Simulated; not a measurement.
The numbers below are computed, except where a source is named.
Species: Os3+. Configuration: [Xe] 4f14 5d5. Code: a radial shooting solver on a logarithmic mesh with Libxc functionals. Model: scalar-relativistic Kohn-Sham, HCTH/407, spin-unpolarised, spherical densities, finite nucleus; Fermi nuclear charge, rms radius 5.4126 fm.

Normalised radial functions P(r) = r R(r), r in bohr:

r              4s       5p
0.00207    0.2765   0.0067
0.003163   0.3555   0.0134
0.004873   0.4310   0.0270
0.007505   0.4662   0.0529
0.01147    0.4011   0.0978
0.01767    0.1580   0.1679
0.02699   -0.2671   0.2461
0.04158   -0.6807   0.2711
0.06354   -0.5669   0.1292
0.09787    0.3683  -0.2074
0.1507     1.0660  -0.3816
0.2304    -0.0528   0.0641
0.3548    -1.6942   0.5761
0.5422    -1.3607   0.0216
0.8351    -0.3312  -0.9488
1.276     -0.0225  -0.9588
1.966     -0.0002  -0.3626
3.028     0.0000  -0.0484
4.627     0.0000  -0.0017

4s: eigenvalue -664.46 eV, 3 radial nodes at r = 0.0211, 0.0850, 0.228 bohr, <r> = 0.432 bohr, 90 % of the charge inside 0.619 bohr. 5p: eigenvalue -82.006 eV, 3 radial nodes at r = 0.0764, 0.221, 0.547 bohr, <r> = 1.16 bohr, 90 % of the charge inside 1.68 bohr.

The calculation behind this took 0.14 s of wall time on one thread (processor not recorded).
